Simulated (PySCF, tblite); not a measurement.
Isomers of C4H10F2OSi. Calculated harmonic vibrations of the isolated species, GFN2-xTB (tblite), most abundant isotopes, no scaling. Against measured fundamentals such values can be off by several per cent, at times by over 20. Modes of hydrogen on silicon can be 10 to 20 % off. One conformer each.

Electronic energies: PBE0/pcSseg-1 single points on the GFN2-xTB geometries (PySCF, gas phase).

```tsv
SMILES	electronic energy, lowest = 0 (kcal/mol)
COCC[Si@H](F)CF	0.0
CO[SiH2]C[C@H](F)CF	15.3
CO[SiH2][C@@H](C)C(F)F	6.1
FCO[C@@H](F)CC[SiH3]	29.0
```

How do GFN2-xTB zero-point energies change the relative energies?

```
                SMILES  ZPE (kcal/mol)  of it from modes above 1550 cm⁻¹  electronic (kcal/mol)  with ZPE, lowest = 0 (kcal/mol)  lowest mode (cm⁻¹)  rings
       COCC[Si@H](F)CF            85.7                              41.3                    0.0                              0.0                 14i      0
CO[SiH2][C@@H](C)C(F)F            84.7                              40.6                    6.1                              5.0                  37      0
   CO[SiH2]C[C@H](F)CF            84.6                              40.4                   15.3                             14.3                  33      0
  FCO[C@@H](F)CC[SiH3]            83.2                              39.3                   29.0                             26.5                  28      0
```

The zero-point energies span 2.5 kcal/mol, from `FCO[C@@H](F)CC[SiH3]` to `COCC[Si@H](F)CF`. Slightly imaginary modes are left out of the zero-point energy: `COCC[Si@H](F)CF` 13.9i cm⁻¹. The order is unchanged.

And how do the electronic energies of GFN2-xTB itself compare?

`COCC[Si@H](F)CF` 8.3; `CO[SiH2][C@@H](C)C(F)F` 0.0; `CO[SiH2]C[C@H](F)CF` 6.1; `FCO[C@@H](F)CC[SiH3]` 30.2 kcal/mol, lowest = 0. Against the energies above, taken from the same isomer `COCC[Si@H](F)CF`, the largest difference is 17.5 kcal/mol.

What do entropy and thermal enthalpy add at 298.15 K and 1 bar (rigid rotor, harmonic oscillator, one conformer each)?

```tsv
SMILES	point group	symmetry number	S (cal/(mol K))	H − H(0) (kcal/mol)	ZPE + H − H(0) − TS (kcal/mol)
CO[SiH2][C@@H](C)C(F)F	C1	1	104.7	7.53	61.0
CO[SiH2]C[C@H](F)CF	C1	1	103.9	7.38	61.0
FCO[C@@H](F)CC[SiH3]	C1	1	102.7	7.13	59.7
```

Not tabulated: `COCC[Si@H](F)CF` (lowest mode only 14i cm⁻¹).

Wall times with 18 atoms in the input: PBE0/pcSseg-1 NMR shielding in PySCF (4 runs), 41 to 70 s each. They ran on one thread of Arm Neoverse N1 or Arm Neoverse V1. Each time covers all that its run computed. The hosts were shared, so the times are rough.
